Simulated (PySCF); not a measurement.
**Bonding in `C=C[SiH](O)O`**

Species: C2H6O2Si.
Numbering: `[CH2:1]=[CH:2][SiH:3]([OH:4])[OH:5]` (hydrogens: H6, H7 on C1; H8 on C2; H9 on Si3; H10 on O4; H11 on O5)

Geometry (PBE0-D3(BJ)/def2-SVP, Å), atoms numbered from 1 in this order:
```
atom  x, y, z in Å
C1     1.5939    0.9354   -0.1519
C2     1.0703   -0.2943   -0.0885
Si3   -0.7562   -0.5496    0.1051
O4    -1.5469    0.9159    0.1892
O5    -1.2860   -1.3542   -1.2416
H6     0.9545    1.8241   -0.0999
H7     2.6695    1.1120   -0.2654
H8     1.7438   -1.1591   -0.1478
H9    -1.0671   -1.3289    1.3468
H10   -1.6643    1.2902    1.0664
H11   -2.2305   -1.5293   -1.2875
```

Bond orders from the PBE0/pcSseg-1 density (PySCF). Geometry: PBE0-D3(BJ)/def2-SVP, one conformer, isolated molecule.

Question: How far do the computed orders between heavy atoms stray from the drawn ones?

Answer: The largest departure is 0.124, at C2–Si3 (drawn single, 0.876). Drawn single, order below 0.88: C2–Si3 (0.876).

Question: Set the Mayer orders of the bonds beside their lengths.

Answer: 
```
  bond  drawn as  length (Å)  Mayer order
 C1–C2    double       1.338        1.986
C2–Si3    single       1.854        0.876
Si3–O4    single       1.667        0.982
Si3–O5    single       1.656        1.066
 C1–H6    single       1.096        0.947
 C1–H7    single       1.096        0.953
 C2–H8    single       1.098        0.939
Si3–H9    single       1.499        0.887
O4–H10    single       0.961        0.932
O5–H11    single       0.962        0.930
```

By pair of heavy elements: O–Si: lowest Si3–O4 (0.982, 1.667 Å), highest Si3–O5 (1.066, 1.656 Å).

Question: Sum the orders of all bonds at each heavy atom with more than one neighbour and set the sums beside the valence in the SMILES.

Answer: C1 3.886 (drawn 4), C2 3.801 (drawn 4), Si3 3.811 (drawn 4), O4 1.914 (drawn 2), O5 1.996 (drawn 2). Orders between atoms that aren't bonded are not in these sums.

The Mayer order sums products of elements of PS (density times overlap matrix) between the two atoms' basis functions, so it depends on the basis set.

The PBE0/pcSseg-1 NMR shielding run behind this (11 atoms in its input) needed 13 s on one thread (processor not recorded).
